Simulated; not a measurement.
# Nudged elastic band run: ClH5O2Si

input.yaml

```yaml
crystal:
  periodic: [false, false, false]
  atoms:
    - { symbol: Si, position_ang: [-0.371725, 0.345005, -0.23687] }
    - { symbol: O, position_ang: [0.054405, -0.07962, 1.28579] }
    - { symbol: H, position_ang: [-0.654286, -0.111195, 1.940563] }
    - { symbol: H, position_ang: [0.883845, 0.553584, -0.975351] }
    - { symbol: O, position_ang: [-1.363805, 1.655507, -0.181082] }
    - { symbol: H, position_ang: [-2.052514, 1.709792, -0.853889] }
    - { symbol: Cl, position_ang: [-1.412071, -1.164398, -1.198894] }
    - { symbol: H, position_ang: [1.659971, -2.899474, 2.161205] }
    - { symbol: H, position_ang: [1.347979, -2.258299, 1.948327] }
basis:
  gaussian: { orbitals: "6-31G*" }
hamiltonian:
  xc: pbe0
  dispersion: d4
neb:
  order_check: false
  images: 7
  f_tol: 0.03
  max_iterations: 60
  final_atoms:
    - { symbol: Si, position_ang: [-0.14052344, -0.52755264, -0.276222] }
    - { symbol: O, position_ang: [0.79617704, -0.04545527, 1.84477144] }
    - { symbol: H, position_ang: [0.12848489, 0.63276165, 2.03638089] }
    - { symbol: H, position_ang: [1.11286771, 0.13137009, -0.68762651] }
    - { symbol: O, position_ang: [-1.26714458, 0.45246688, 0.48241729] }
    - { symbol: H, position_ang: [-2.01296587, 0.6680643, -0.0923326] }
    - { symbol: Cl, position_ang: [-1.08359522, -0.88976414, -2.1330211] }
    - { symbol: H, position_ang: [-0.03115916, -1.89933122, 0.26603237] }
    - { symbol: H, position_ang: [0.58965761, -0.77165765, 2.44939922] }
  initial_path:
    images:
      - { positions_ang: [[-0.371725, 0.345005, -0.23687], [0.054405, -0.07962, 1.28579], [-0.654286, -0.111195, 1.940563], [0.883845, 0.553584, -0.975351], [-1.363805, 1.655507, -0.181082], [-2.052514, 1.709792, -0.853889], [-1.412071, -1.164398, -1.198894], [1.659971, -2.899474, 2.161205], [1.347979, -2.258299, 1.948327]] }
      - { positions_ang: [[-0.2892152, 0.26427777, -0.17891972], [0.07717976, -0.07845319, 1.46783026], [-0.67271108, -0.1782833, 2.06022908], [0.9839851, 0.42932758, -0.88531392], [-1.24442307, 1.59454995, -0.2414147], [-2.00429591, 1.57833861, -0.78209763], [-1.33394406, -1.29535431, -1.07475988], [1.41180233, -2.55805371, 1.72401125], [1.16342113, -2.0054474, 1.80023426]] }
      - { positions_ang: [[-0.20670539, 0.18355054, -0.12096945], [0.09995452, -0.07728638, 1.64987052], [-0.69113615, -0.2453716, 2.17989516], [1.0841252, 0.30507116, -0.79527683], [-1.12504114, 1.5335929, -0.30174741], [-1.95607783, 1.44688522, -0.71030625], [-1.25581713, -1.42631063, -0.95062575], [1.16363366, -2.21663342, 1.2868175], [0.97886326, -1.75259579, 1.65214152]] }
      - { positions_ang: [[-0.12419559, 0.10282331, -0.06301917], [0.12272928, -0.07611956, 1.83191078], [-0.70956123, -0.3124599, 2.29956123], [1.1842653, 0.18081474, -0.70523975], [-1.00565921, 1.47263584, -0.36208011], [-1.90785974, 1.31543183, -0.63851488], [-1.17769019, -1.55726694, -0.82649163], [0.91546499, -1.87521313, 0.84962374], [0.79430539, -1.49974419, 1.50404877]] }
      - { positions_ang: [[-0.04168578, 0.02209608, -0.00506889], [0.14550403, -0.07495275, 2.01395104], [-0.72798631, -0.3795482, 2.41922731], [1.2844054, 0.05655832, -0.61520266], [-0.88627727, 1.41167879, -0.42241282], [-1.85964165, 1.18397844, -0.5667235], [-1.09956325, -1.68822325, -0.7023575], [0.66729632, -1.53379284, 0.41242999], [0.60974752, -1.24689258, 1.35595603]] }
      - { positions_ang: [[-0.0663952, -0.1153161, -0.07285717], [0.30817229, -0.06757838, 1.97165614], [-0.51386851, -0.12647074, 2.3235157], [1.24152097, 0.07526127, -0.63330862], [-0.9814941, 1.17187581, -0.19620529], [-1.89797271, 1.0549999, -0.44812578], [-1.09557124, -1.48860847, -1.0600234], [0.49268245, -1.62517743, 0.37583059], [0.60472504, -1.12808385, 1.62931683]] }
      - { positions_ang: [[-0.09110461, -0.25272828, -0.14064545], [0.47084054, -0.06020401, 1.92936124], [-0.29975071, 0.12660672, 2.2278041], [1.19863655, 0.09396421, -0.65141459], [-1.07671092, 0.93207284, 0.03000224], [-1.93630376, 0.92602137, -0.32952805], [-1.09157924, -1.28899369, -1.4176893], [0.31806858, -1.71656203, 0.33923118], [0.59970257, -1.00927512, 1.90267763]] }
      - { positions_ang: [[-0.11581402, -0.39014046, -0.20843372], [0.63350879, -0.05282964, 1.88706634], [-0.08563291, 0.37968418, 2.13209249], [1.15575213, 0.11266715, -0.66952055], [-1.17192775, 0.69226986, 0.25620976], [-1.97463481, 0.79704283, -0.21093033], [-1.08758723, -1.08937891, -1.7753552], [0.14345471, -1.80794662, 0.30263178], [0.59468009, -0.89046638, 2.17603842]] }
      - { positions_ang: [[-0.14052344, -0.52755264, -0.276222], [0.79617704, -0.04545527, 1.84477144], [0.12848489, 0.63276165, 2.03638089], [1.11286771, 0.13137009, -0.68762651], [-1.26714458, 0.45246688, 0.48241729], [-2.01296587, 0.6680643, -0.0923326], [-1.08359522, -0.88976414, -2.1330211], [-0.03115916, -1.89933122, 0.26603237], [0.58965761, -0.77165765, 2.44939922]] }
```

Run as:

```bash
$ dft run input.yaml --threads 1 --pin off --max-ram 2048MiB --backend cpu --events-out ev --progress --plain --runs-dir out
```

Output, in part (warnings, iteration lines, the closing report on the highest movable image, with atoms numbered from 0):

```
NEB end point (image 0): max|allowed force component| = 1.034e-2 eV/Å (the criterion of neb.relax_end_points is 1.000e-2)
NEB end point (image 8): max|allowed force component| = 2.327e-2 eV/Å (the criterion of neb.relax_end_points is 1.000e-2)
NEB iter   1: max|band force component| = 8.880e0 eV/Å  barrier→ = 3.6061 eV  barrier← = 2.9465 eV  Δτ_max = 0.2000 Å  (223 SCF iters)
NEB iter   2: max|band force component| = 2.530e0 eV/Å  barrier→ = 2.5500 eV  barrier← = 1.8904 eV  Δτ_max = 0.2000 Å  (196 SCF iters)
NEB iter   3: max|band force component| = 4.465e0 eV/Å  barrier→ = 2.3923 eV  barrier← = 1.7327 eV  Δτ_max = 0.1001 Å  (203 SCF iters)
NEB iter   4: max|band force component| = 1.254e0 eV/Å  barrier→ = 2.2204 eV  barrier← = 1.5608 eV  Δτ_max = 0.1656 Å  (198 SCF iters)
NEB iter   5: max|band force component| = 1.147e0 eV/Å  barrier→ = 2.1087 eV  barrier← = 1.4491 eV  Δτ_max = 0.1712 Å  (197 SCF iters)
NEB iter   6: max|band force component| = 1.172e0 eV/Å  barrier→ = 1.9946 eV  barrier← = 1.3349 eV  Δτ_max = 0.0679 Å  (195 SCF iters)
NEB iter   7: max|band force component| = 8.082e-1 eV/Å  barrier→ = 1.9371 eV  barrier← = 1.2775 eV  Δτ_max = 0.0877 Å  (198 SCF iters)
NEB iter   8: max|band force component| = 5.689e-1 eV/Å  barrier→ = 1.9020 eV  barrier← = 1.2424 eV  Δτ_max = 0.0865 Å  (198 SCF iters)
NEB iter   9: max|band force component| = 7.261e-1 eV/Å  barrier→ = 1.8512 eV  barrier← = 1.1916 eV  CI = image 5  Δτ_max = 0.0870 Å  (193 SCF iters)
NEB iter  10: max|band force component| = 1.210e0 eV/Å  barrier→ = 1.9963 eV  barrier← = 1.3367 eV  CI = image 5  Δτ_max = 0.1782 Å  (192 SCF iters)
NEB iter  11: max|band force component| = 1.488e0 eV/Å  barrier→ = 2.3623 eV  barrier← = 1.7027 eV  CI = image 5  Δτ_max = 0.1759 Å  (196 SCF iters)
NEB iter  12: max|band force component| = 1.310e0 eV/Å  barrier→ = 2.5845 eV  barrier← = 1.9249 eV  CI = image 5  Δτ_max = 0.1812 Å  (195 SCF iters)
NEB iter  13: max|band force component| = 6.187e-1 eV/Å  barrier→ = 2.4557 eV  barrier← = 1.7961 eV  CI = image 5  Δτ_max = 0.1289 Å  (185 SCF iters)
NEB iter  14: max|band force component| = 3.881e-1 eV/Å  barrier→ = 2.4345 eV  barrier← = 1.7748 eV  CI = image 5  Δτ_max = 0.0442 Å  (193 SCF iters)
NEB iter  15: max|band force component| = 3.028e-1 eV/Å  barrier→ = 2.4146 eV  barrier← = 1.7550 eV  CI = image 5  Δτ_max = 0.1124 Å  (181 SCF iters)
NEB iter  16: max|band force component| = 5.730e-1 eV/Å  barrier→ = 2.3931 eV  barrier← = 1.7335 eV  CI = image 5  Δτ_max = 0.0551 Å  (189 SCF iters)
NEB iter  17: max|band force component| = 2.436e-1 eV/Å  barrier→ = 2.3786 eV  barrier← = 1.7190 eV  CI = image 5  Δτ_max = 0.0916 Å  (183 SCF iters)
NEB iter  18: max|band force component| = 1.769e-1 eV/Å  barrier→ = 2.3646 eV  barrier← = 1.7050 eV  CI = image 5  Δτ_max = 0.1027 Å  (188 SCF iters)
NEB iter  19: max|band force component| = 2.627e-1 eV/Å  barrier→ = 2.3489 eV  barrier← = 1.6893 eV  CI = image 5  Δτ_max = 0.0510 Å  (191 SCF iters)
NEB iter  20: max|band force component| = 2.215e-1 eV/Å  barrier→ = 2.3419 eV  barrier← = 1.6823 eV  CI = image 5  Δτ_max = 0.1028 Å  (193 SCF iters)
NEB iter  21: max|band force component| = 1.766e-1 eV/Å  barrier→ = 2.3308 eV  barrier← = 1.6712 eV  CI = image 5  Δτ_max = 0.1019 Å  (189 SCF iters)
NEB iter  22: max|band force component| = 1.340e-1 eV/Å  barrier→ = 2.3219 eV  barrier← = 1.6623 eV  CI = image 5  Δτ_max = 0.1019 Å  (197 SCF iters)
NEB iter  23: max|band force component| = 1.157e-1 eV/Å  barrier→ = 2.3148 eV  barrier← = 1.6552 eV  CI = image 5  Δτ_max = 0.1019 Å  (198 SCF iters)
NEB iter  24: max|band force component| = 9.510e-2 eV/Å  barrier→ = 2.3085 eV  barrier← = 1.6489 eV  CI = image 5  Δτ_max = 0.1019 Å  (198 SCF iters)
NEB iter  25: max|band force component| = 8.836e-2 eV/Å  barrier→ = 2.3030 eV  barrier← = 1.6434 eV  CI = image 5  Δτ_max = 0.1019 Å  (198 SCF iters)
NEB iter  26: max|band force component| = 1.041e-1 eV/Å  barrier→ = 2.2988 eV  barrier← = 1.6392 eV  CI = image 5  Δτ_max = 0.0510 Å  (198 SCF iters)
NEB iter  27: max|band force component| = 8.409e-2 eV/Å  barrier→ = 2.2975 eV  barrier← = 1.6378 eV  CI = image 5  Δτ_max = 0.0510 Å  (195 SCF iters)
NEB iter  28: max|band force component| = 1.235e-1 eV/Å  barrier→ = 2.2971 eV  barrier← = 1.6375 eV  CI = image 5  Δτ_max = 0.0255 Å  (198 SCF iters)
NEB iter  29: max|band force component| = 5.214e-2 eV/Å  barrier→ = 2.2962 eV  barrier← = 1.6366 eV  CI = image 5  Δτ_max = 0.0509 Å  (174 SCF iters)
NEB iter  30: max|band force component| = 3.126e-2 eV/Å  barrier→ = 2.2961 eV  barrier← = 1.6365 eV  CI = image 5  Δτ_max = 0.0508 Å  (167 SCF iters)
NEB iter  31: max|band force component| = 2.546e-2 eV/Å  barrier→ = 2.2960 eV  barrier← = 1.6364 eV  CI = image 5  Δτ_max = 0.0000 Å  (345 SCF iters)
Total energy: -24563.56428214 eV, -902.6943375867 hartree
Atom 0 at     0.006342    -0.214658     0.027606 Å, force    -0.001890    -0.000937     0.001535 eV/Å
Atom 1 at     0.549620     0.017659     1.761333 Å, force     0.010059     0.003859     0.009829 eV/Å
Atom 2 at    -0.126596     0.470682     2.291035 Å, force    -0.006628    -0.001663    -0.003767 eV/Å
Atom 3 at     1.271655     0.206411    -0.595401 Å, force     0.000117    -0.000194     0.000151 eV/Å
Atom 4 at    -1.272821     0.809714     0.282817 Å, force     0.001057    -0.007997    -0.010540 eV/Å
Atom 5 at    -1.928969     0.785895    -0.426879 Å, force    -0.002361     0.006208     0.004657 eV/Å
Atom 6 at    -0.820272    -1.295602    -1.625855 Å, force    -0.000511     0.001862     0.002225 eV/Å
Atom 7 at     0.108218    -1.793516     0.706794 Å, force    -0.003048    -0.001264     0.001743 eV/Å
Atom 8 at     0.304621    -1.235684     1.468350 Å, force     0.003205     0.000126    -0.005833 eV/Å
Dipole moment:    -0.159230     0.176689     0.417146 e Å
```

It converged. Neighbouring images differ by up to 1.3 eV, so the band resolves the path poorly. A vibrational analysis at the climbing image gives one clearly imaginary mode, 1347i cm⁻¹: a first-order saddle point. The orbitals stay closed-shell, which can raise the energy where a bond breaks towards radicals; this wasn't checked here.

Final band (atoms are numbered from 1 in the order of the input):

| image | path coordinate (Å) | energy (kJ/mol) | Si1–O2 (Å) | H8–H9 (Å) | Si1–H8 (Å) |
| --- | --- | --- | --- | --- | --- |
| 0 | 0.00 | 0.0 | 1.64 | 0.74 | 4.52 |
| 1 | 0.91 | -0.1 | 1.64 | 0.74 | 4.28 |
| 2 | 1.83 | 1.4 | 1.64 | 0.74 | 3.94 |
| 3 | 2.74 | 18.5 | 1.64 | 0.74 | 3.21 |
| 4 | 3.65 | 92.2 | 1.66 | 0.75 | 2.47 |
| 5 | 4.56 | 221.5 | 1.83 | 0.96 | 1.72 |
| 6 | 5.13 | 118.0 | 2.07 | 1.50 | 1.53 |
| 7 | 5.70 | 71.9 | 2.25 | 2.04 | 1.49 |
| 8 | 6.27 | 63.6 | 2.37 | 2.53 | 1.48 |

Run time: 13 min on 1 thread of Arm Neoverse V1, with other jobs on the host, peak memory 0.16 GiB.
